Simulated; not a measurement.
The multiplicity was assumed; other spin states weren't computed. def2 core potentials replace the inner electrons of Zr.

B3LYP has the VWN-RPA correlation part, as in Gaussian. 

Z-matrix (Å, degrees):
```
O
Zr 1 1.9525
O 2 1.8814 1 87.91
O 2 1.8814 3 107.27 1 -87.15
Zr 4 2.1708 2 100.36 3 78.27
O 5 1.7812 4 124.33 2 119.62
O 5 2.0112 6 121.09 1 96.34
Zr 7 2.0112 5 102.80 6 -132.38
O 8 1.7812 7 121.09 5 132.38
```
Charge 0, spin multiplicity 1.

Give the electron reorganisation energy (four-point), hole reorganisation energy (four-point) and vertical electron affinity (Delta-SCF) at the level B3LYP-D3(BJ)/def2-TZVP // PBE-D3(BJ)/def2-SVP.


```
Quantity                                           Value
-------------------------------------------  -----------
electron reorganisation energy (four-point)  47.1 kJ/mol
hole reorganisation energy (four-point)         0.303 eV
vertical electron affinity (Delta-SCF)           2.42 eV
```
